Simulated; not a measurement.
Reactions of Cl2FHOSi (`O[Si](F)(Cl)Cl`).

Computed with an electronic-structure code on PBE0-D4/def2-TZVP structures; ΔE is electronic, products minus reactants. CCSD(T)/CBS adds triple-zeta CCSD(T) − MP2 to the extrapolated MP2 energy (def2 sets, frozen cores). This one scheme is used for every species, atoms too. Functionals use def2-TZVPP. Open shells (•) are unrestricted, without spin–orbit coupling. Bonds to Ge are less sure, by a few kJ/mol each and by 10 to 20 or more in all where they break to atoms, as the def2 sets lack core-valence functions. Scalar relativity is left out up to krypton. Each species was taken in one conformer, which may not be the lowest.

```csv
reaction,CCSD(T)/CBS(def2) (kJ/mol)
`O[Si](F)(Cl)Cl` + H₂O → `O[Si](O)(Cl)Cl` + H–F,?
`O[Si](F)(Cl)Cl` + NH₃ → `N[Si](O)(F)Cl` + HCl,22
`O[Si](F)(Cl)Cl` + `CS[SiH2][GeH3]` → `CS[Si](F)(Cl)Cl` + `O[SiH2][GeH3]`,27
`O[Si](F)(Cl)Cl` + `O[SiH3]` → `O[Si](Cl)(Cl)O[SiH3]` + H–F,10
`O[Si](F)(Cl)Cl` → H• + `[O][Si](F)(Cl)Cl`•,551
`O[Si](F)(Cl)Cl` + `C[SiH2]O` → `O[SiH2]C[Si](O)(Cl)Cl` + H–F,109
`O[Si](F)(Cl)Cl` + `N=C=O` → `O=C=N[Si](F)(Cl)Cl` + H₂O,11
`O[Si](F)(Cl)Cl` + `O[SiH2]S[SiH3]` → `O[SiH2]S[Si](F)(Cl)Cl` + `O[SiH3]`,?
`O[Si](F)(Cl)Cl` + `OBCCl` → `F[Si](Cl)(Cl)Cl` + `OBCO`,63
`O[Si](F)(Cl)Cl` + `O[SiH2]O` → `O[SiH2]O[Si](F)(Cl)Cl` + H₂O,?
```

(1) Fill in the missing values. (Best estimate.)

Largest T1 diagnostic: 0.018, for `N=C=O`.

Answers

(1) Computed: `O[Si](F)(Cl)Cl` + H₂O → `O[Si](O)(Cl)Cl` + H–F: +34.6 kJ/mol; `O[Si](F)(Cl)Cl` + `O[SiH2]S[SiH3]` → `O[SiH2]S[Si](F)(Cl)Cl` + `O[SiH3]`: +21.2 kJ/mol; `O[Si](F)(Cl)Cl` + `O[SiH2]O` → `O[SiH2]O[Si](F)(Cl)Cl` + H₂O: -22.3 kJ/mol.

Wall times of runs on species here (2 to 13 atoms): PBE0-D4/def2-TZVPP single point (24 runs), 0.15 to 10 s each on 2 to 4 threads, plus one NVIDIA H100 GPU for 4 of the runs; PBE0-D4/def2-TZVP vibrational analysis (19 runs), 0.8 s to 3.3 min each on 2 to 4 threads. They ran on various AMD EPYC, Arm Neoverse and Intel Xeon processors (where recorded). Some hosts and some GPUs were shared, and the program was a development build.
